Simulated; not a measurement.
All-electron atom: the hafnium ion Hf43+ in [Ar] 3d8 4s1 4p2 (not the ground configuration).

All-electron calculation, scalar-relativistic Kohn-Sham, BLYP, spin-polarised, spherical densities, finite nucleus; open shells are filled with parallel spins first (spin-orbit coupling, left out, can overturn this in heavy ions); Fermi nuclear charge, rms radius 5.347 fm. Program: a radial shooting solver on a logarithmic mesh with Libxc functionals.

Energy parts (hartree):
part                       energy
total                 -13724.6754
kinetic                15150.9932
electron-nucleus      -31251.4122
Hartree                 2600.7534
exchange-correlation    -225.0098

Orbitals (lengths in bohr, moments of r in powers of bohr; r(90%) holds 90 % of the orbital's charge):
| orbital | occ. | eigenvalue (hartree) | <r^4> | r(90%) | <r> |
|---|---|---|---|---|---|
| 1s up | 1 | -2481.155 | 6.621e-07 | 0.0345 | 0.01899 |
| 1s down | 1 | -2481.031 | 6.620e-07 | 0.0345 | 0.01899 |
| 2s up | 1 | -491.5812 | 0.00009936 | 0.124 | 0.08019 |
| 2s down | 1 | -491.2093 | 0.00009921 | 0.124 | 0.08016 |
| 2p up | 3 | -441.8804 | 0.00007681 | 0.116 | 0.07151 |
| 2p down | 3 | -441.5476 | 0.00007666 | 0.116 | 0.07148 |
| 3s up | 1 | -169.0555 | 0.003301 | 0.297 | 0.2033 |
| 3s down | 1 | -168.5954 | 0.003298 | 0.297 | 0.2033 |
| 3p up | 3 | -154.1551 | 0.003410 | 0.300 | 0.2017 |
| 3p down | 3 | -153.6811 | 0.003406 | 0.300 | 0.2018 |
| 3d up | 5 | -137.5812 | 0.002472 | 0.279 | 0.1809 |
| 3d down | 3 | -137.0394 | 0.002473 | 0.279 | 0.1810 |
| 4s up | 1 | -82.49944 | 0.04538 | 0.567 | 0.4019 |
| 4s down | 0 | -81.75329 | 0.04593 | 0.569 | 0.4026 |
| 4p up | 2 | -76.76665 | 0.05043 | 0.583 | 0.4100 |
| 4p down | 0 | -76.03250 | 0.05129 | 0.586 | 0.4111 |

The highest occupied level is 4p up at -2088.9 eV. The configuration is held as typed, so some empty levels lie below it. The spin density at the nucleus is 5714 e/bohr^3 (1s -9, 2s -58, 3s 42, 4s 5739).

Timing: the calculation behind this took 0.22 s of wall time on one thread (processor not recorded).
